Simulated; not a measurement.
A set of 12 reactions (substitution), with CCSD(T)/CBS values in kJ/mol:

```
                                                                                        reaction     ΔE
                                                           `C=CCCO` + `OCCO` → `OCCOCCO` + `C=C`   42.9
                                                         `CC1=NC1C` + `NCF` → `CNCF` + `CC1=NC1`   42.8
`C[O][Ti]([F])([F])[SeH]` + `O[SiH2]N[SiH2]Cl` → `CO[SiH2]N[SiH2]Cl` + `[OH][Ti]([F])([F])[SeH]`   20.3
                                                       `FC(F)(F)S` + `OBF` → `FBOC(F)(F)F` + H₂S  -15.5
                                    `CCNBN` + `[OH][Ga]([F])[Cl]` → `CC[O][Ga]([F])[Cl]` + `NBN`   15.9
                         `C=[CH][Sn]([F])([F])[F]` + `OB(O)O` → `C=COB(O)O` + `[F][SnH]([F])[F]`   69.7
                          `CC[O][InH2]` + `[CH2]1[NH][AlH]1` → `C[N]1[CH2][AlH]1` + `C[O][InH2]`   30.6
                                                         `FC(F)CBr` + `BCO` → `BCOC(F)F` + `CBr`   -5.8
                                           `FCO[SiH2][SiH3]` + `CCN` → `CCNCF` + `O[SiH2][SiH3]`  -28.2
                                               `[F][Zn][CH2]BCl` + H₂S → `[F][Zn][CH2]S` + `BCl`  108.0
                                                `N=C(N)[SiH2]Cl` + HCl → `N=C(N)Cl` + `[SiH3]Cl`   32.1
                              `CC(=O)[O][SnH3]` + `[SiH3][SeH]` → `C[Se][SiH3]` + `O=C[O][SnH3]`   36.1
```

Program: an electronic-structure code. Geometries: PBE0-D4/def2-TZVP. ΔE: electronic, gas phase. CBS: MP2 limit from def2 TZ/QZ plus the TZ coupled-cluster correction, frozen cores. This one scheme is used for every species. DFT in def2-TZVPP. B3LYP here is the variant with VWN-RPA as its local correlation; programs differ in this. Elements past krypton have def2 core potentials. For Br, Ga, In, Se, Sn, Ti outer-core shells are correlated without core-valence functions, which leaves a few kJ/mol of doubt a bond. Scalar relativity is left out up to krypton. One conformer a species, not always the lowest. Close contacts that the SMILES don't draw, and that count in the energies: O···B 1.68 Å in `BCO`; Sn···O 2.65 Å in `CC(=O)[O][SnH3]`.

Q: Give the mean, mean absolute and largest difference (level minus CCSD(T)/CBS, kJ/mol) for: PBE-D4, r2SCAN-D4, ωB97X-V, ωB97M-V, PBE, r2SCAN, B3LYP, HF/def2-TZVPP, MP2/def2-TZVPP, CCSD/def2-TZVPP, CCSD(T)/def2-TZVPP, HF/def2-QZVPP, MP2/CBS(def2), CCSD/CBS(def2). (Best estimate.)

A: The calculation gave: 
```csv
level,mean,mean absolute,largest
PBE-D4,-2.1,4.8,-15.2
r2SCAN-D4,-2.9,4.2,-15.0
ωB97X-V,-4.1,5.0,-14.6
ωB97M-V,-2.3,3.2,-11.6
PBE,-2.6,5.1,-16.3
r2SCAN,-3.0,4.2,-15.0
B3LYP,-5.4,6.4,-16.3
HF/def2-TZVPP,-10.2,12.8,-44.7
MP2/def2-TZVPP,0.9,3.5,5.1
CCSD/def2-TZVPP,-2.2,3.2,-10.1
CCSD(T)/def2-TZVPP,-1.2,2.4,-6.7
HF/def2-QZVPP,-10.3,13.0,-45.4
MP2/CBS(def2),2.1,3.8,6.5
CCSD/CBS(def2),-1.0,1.5,-5.4
```

The largest T1 diagnostic in the set is 0.023, for `[OH][Ti]([F])([F])[SeH]` (customary mark 0.02).

CCSD(T)/CBS is a level of theory with its own doubt, and the functionals carry their triple-zeta basis error, so these figures describe this set and don't rank the functionals.

Wall times of runs on species here (2 to 17 atoms): PBE-D4/def2-TZVPP single point (47 runs), 0.2 to 12 s each on 2 to 4 threads, plus one NVIDIA H100 GPU for 4 of the runs; r2SCAN-D4/def2-TZVPP single point (47 runs), 0.45 to 15 s each on 2 to 4 threads, plus one NVIDIA H100 GPU for 4 of the runs; wB97X-V/def2-TZVPP single point (47 runs), 0.45 to 18 s each on 2 to 4 threads, plus one NVIDIA H100 GPU for 4 of the runs; CCSD(T)/def2-QZVPP single point (8 runs), 0.95 to 80 s each on 2 threads, plus one NVIDIA H100 GPU for 3 of the runs; PBE0-D4/def2-TZVP relaxation (47 runs), 0.6 s to 2 min each on 2 to 4 threads, plus one NVIDIA H100 GPU for 5 of the runs; PBE0-D4/def2-TZVP vibrational analysis (34 runs), 1.5 s to 5.3 min each on 2 to 4 threads, plus one NVIDIA H100 GPU for one of the runs. They ran on various AMD EPYC, Arm Neoverse and Intel Xeon processors (where recorded). Some hosts and some GPUs were shared with other jobs. The program was a development build.
